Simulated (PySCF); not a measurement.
This PySCF input asks for the NMR shieldings of SMILES [CH3][GeH2][Si@@H](F)C(C)(C)C, C$_{5}$H$_{15}$FGeSi; the geometry comes from GFN2-xTB.

```python
import basis_set_exchange as bse
import numpy as np
from pyscf import gto, dft
from pyscf.prop import nmr

atoms = """
C     3.767031    0.120328   -1.132575
Ge    2.224883    0.058365    0.092426
Si    0.178120    0.063636   -1.032551
F     0.134771   -1.265500   -1.961268
C    -1.348151   -0.018423    0.119949
C    -2.633359   -0.059436   -0.705622
C    -1.264660   -1.277602    0.983934
C    -1.368104    1.211196    1.026719
H     3.768998   -0.751887   -1.781897
H     4.709979    0.141909   -0.591726
H     3.719662    1.004536   -1.764129
H     2.364591    1.226208    1.041082
H     2.430779   -1.123657    1.010534
H     0.039379    1.128387   -2.026316
H    -2.638458   -0.924339   -1.364881
H    -3.503461   -0.121771   -0.052057
H    -2.729991    0.835419   -1.316801
H    -1.253356   -2.169664    0.360731
H    -0.359037   -1.269288    1.591876
H    -2.122269   -1.341896    1.653513
H    -1.439786    2.124070    0.438549
H    -0.460327    1.261158    1.628693
H    -2.221986    1.175235    1.702462
"""
names = dict.fromkeys(["C", "Ge", "Si", "F", "H"], "pcSseg-1")
basis = {el: gto.basis.parse(bse.get_basis(n, elements=[el], fmt="nwchem")) for el, n in names.items()}
mol = gto.M(atom=atoms, basis=basis, charge=0, verbose=0)
mf = dft.RKS(mol, xc="PBE0")
mf.grids.level = 2
mf.grids.alignment = dft.numint.BLKSIZE   # the property module wants whole blocks of grid points
mf.conv_tol = 1e-9
mf.kernel()

calc = nmr.RKS(mf)   # GIAO
C = mf.mo_coeff
Co = C[:, mf.mo_occ > 0]
resp = mf.gen_response(singlet=True, hermi=2)
def vind(x):   # induced exchange potential for any number of trial vectors
    d = np.einsum("pi,xij,qj->xpq", C, 2 * x.reshape(-1, C.shape[1], Co.shape[1]), Co, optimize=True)
    return np.einsum("xpq,pi,qj->xij", resp(d - d.transpose(0, 2, 1)), C, Co, optimize=True).ravel()
mo1, _ = nmr.rhf.solve_mo1(calc, with_cphf=vind)
sigma = calc.kernel(mo1)
for i, s in enumerate(sigma):   # ppm
    print("%2d %-2s %9.2f" % (i, mol.atom_pure_symbol(i), np.trace(s) / 3))
```

Problem. Give the expected output.

Solution. 
```
 0 C     197.01
 1 Ge   1620.07
 2 Si    307.68
 3 F     403.22
 4 C     161.52
 5 C     158.52
 6 C     158.78
 7 C     161.00
 8 H      31.29
 9 H      31.23
10 H      31.44
11 H      28.21
12 H      28.01
13 H      26.23
14 H      30.09
15 H      30.81
16 H      30.55
17 H      30.20
18 H      30.52
19 H      30.86
20 H      30.84
21 H      30.81
22 H      30.90
```

These numbers come from an equivalent density-fitted implementation of the same equations, which agrees with the script to about 0.01 ppm for H and up to a few tenths of a ppm for heavy atoms, so last digits may differ.

Relativistic effects, spin–orbit coupling among them, are left out; they matter for Ge and for the light atoms bonded to it.

Size and cost of the density-fitted run: 242 basis functions, 2.3 min wall time on 1 thread of an Arm Neoverse N1, shared host; peak memory 1.2 GiB.
